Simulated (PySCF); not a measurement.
NICS in rings of unrelated molecules.

Definitions: NICS(0) = −σiso at the ring centroid; NICS(1) = −σiso and NICS(1)zz = −σzz at ±1 Å along the ring normal z. Level: GIAO PBE0/pcSseg-1 (PySCF, non-relativistic, gas phase) on the GFN2-xTB geometries, one conformer each. Atom numbers follow the mapped SMILES.

Question: Order these rings by mean NICS(1)zz, lowest (most negative) first (ppm).
A. ring C6–C7–C8–S9–C10–S11 in `[F:1][C:2]([F:3])([F:4])[O:5][C@@H:6]1[CH2:7][CH2:8][S:9][CH2:10][S:11]1`
B. ring C3–C4–P5–C6–P8–C9 in `[CH3:1][S:2][c:3]1[cH:4][p:5][c:6]([CH3:7])[p:8][c:9]1[CH:10]=[O:11]`
C. ring C4–C5–C6–Si7 in `[CH3:1]/[N:2]=[CH:3]\[C@@H:4]1[CH2:5][CH2:6][Si:7]1([NH2:8])[NH2:9]`
D. ring P2–C3–C4–C5–C7 in `[CH3:1][P@@H+:2]1[CH2:3][CH:4]=[C:5]([SiH3:6])[CH2:7]1` (charge +1)
E. ring C5–N6–C7–C8–N9 in `[F:1][CH:2]([F:3])[O:4][c:5]1[n:6][cH:7][cH:8][n:9]1[SiH3:10]`
F. ring N4–N5–C6–C8–N10 in `[CH:1]#[C:2][CH2:3][n:4]1[n:5][c:6]([CH3:7])[c:8]([F:9])[n:10]1`
G. ring P2–C4–C5–Si6–C8–C9 in `[CH3:1][P@:2]1(=[O:3])[CH2:4][CH2:5][Si@@H:6]([F:7])[CH2:8][CH2:9]1`

Answer: F (-28.4), E (-25.2), B (-19.9), D (-4.0), C (2.8), G (4.7), A (6.0).

```tsv
SMILES	ring	NICS(0)	NICS(1)	NICS(1)zz	HOMA	rms pucker (Å)	ring atoms with four or more neighbours
C#CCn1nc(C)c(F)n1	5-membered ring with 3 N; formal bonds all aromatic	-13.3	-12.1	-28.4	0.98	0.00	0
FC(F)Oc1nccn1[SiH3]	5-membered ring with 2 N; formal bonds all aromatic	-11.7	-9.7	-25.2	0.84	0.00	0
CSc1cpc(C)pc1C=O	6-membered ring with 2 P; formal bonds all aromatic	-5.7	-8.9	-19.9	0.83	0.01	0
C[P@@H+]1CC=C([SiH3])C1	5-membered ring with P; formal bonds 1 double, 4 single	-3.5	-4.2	-4.0	–	0.08	3
C/N=C\[C@@H]1CC[Si]1(N)N	4-membered ring with Si; formal bonds all single	-0.4	-1.2	2.8	–	0.01	4
C[P@]1(=O)CC[Si@@H](F)CC1	6-membered ring with P and Si; formal bonds all single	-1.7	-2.0	4.7	–	0.30	6
FC(F)(F)O[C@@H]1CCSCS1	6-membered ring with 2 S; formal bonds all single	-1.4	-1.0	6.0	–	0.31	4
```

NICS(0) gives another order. The isotropic NICS(1) gives another order. HOMA uses Krygowski's 1993 parameters; it is left out where a ring has a four-coordinate atom, a triple bond, no multiple bond or a kind of bond without parameters. NICS(1) and NICS(1)zz are means over the two faces.

Time and hardware: 7 timed runs behind this (PBE0/pcSseg-1 NMR shielding; inputs of 16 to 22 atoms) took 32 s to 3.1 min of wall time each (median 52 s), on one thread of various Arm Neoverse and Intel Xeon processors (where recorded). Some hosts were shared with other jobs.
